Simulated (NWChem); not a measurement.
|  | SMILES | formula | geometry optimised at |
|---|---|---|---|
| A | N[SiH2]O | SiNH5O | PBE0/def2-SVP |
| B | [SnH][F] | SnHF, singlet | PBE0/def2-SVP |
| C | OCB(O)O | CH5BO3 | B3LYP/6-31G* (spherical d) |
| D | [SH][CdH] | CdH2S | PBE-D3(BJ)/def2-SVP |

Problem. Rank by lowest singlet excitation energy, lowest first, as NWChem gives it at PBE0/def2-SVP, full TDDFT; def2 core potentials past Kr. Flexible species stand in one conformer each, which need not be the lowest.

Solution. B (2.85 eV), D (4.88 eV), C (7.14 eV), A (7.40 eV)
